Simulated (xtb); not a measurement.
C2H3, charge +1, singlet, at a GFN2-xTB geometry (a state made from the parent by changing its charge), atoms displaced at random by about 0.06 Å a coordinate; xtb with GFN2-xTB.

A correct input:

The xtb input:
```
$ xtb mol.xyz --gfn 2 --chrg 1 --uhf 0 --opt --json

# file mol.xyz
5

C      0.63499690    -0.04301945     0.04024369
C     -0.60320903     0.11159675    -0.05825644
H      1.66194906    -0.19399192     0.08144392
H     -1.13514756     0.89831173    -0.08719848
H     -1.40448206    -0.63412151     0.08780057
```

It converges to -5.20029 Eh.

Edit:
```diff
-$ xtb mol.xyz --gfn 2 --chrg 1 --uhf 0 --opt --json
+$ xtb mol.xyz --gfn 2 --chrg 1 --uhf 0 --opt --gnf2 --json
```

### Question
Predict the outcome of the edited job.

### Answer
An option is misspelt. The program ignores the option; the run is otherwise unchanged.

Edit:
```diff
-$ xtb mol.xyz --gfn 2 --chrg 1 --uhf 0 --opt --json
+$ xtb mol.xyz --gfn 3 --chrg 1 --uhf 0 --opt --json
```

### Question
What happens when this is run?

### Answer
--gfn 3 names no method. The program accepts it and gives the same energy as the correct input, -5.20029 Eh, so here the slip does no harm.

Edit:
```diff
-$ xtb mol.xyz --gfn 2 --chrg 1 --uhf 0 --opt --json
+$ xtb mol.xyz --gfn 2 --chrg 1 --uhf 0 --opt --iterations 3 --json
```

### Question
What does the program do after this edit?

### Answer
--iterations 3 is too few SCF cycles. The run doesn't converge: `-1- scf: Self consistent charge iterator did not converge`.
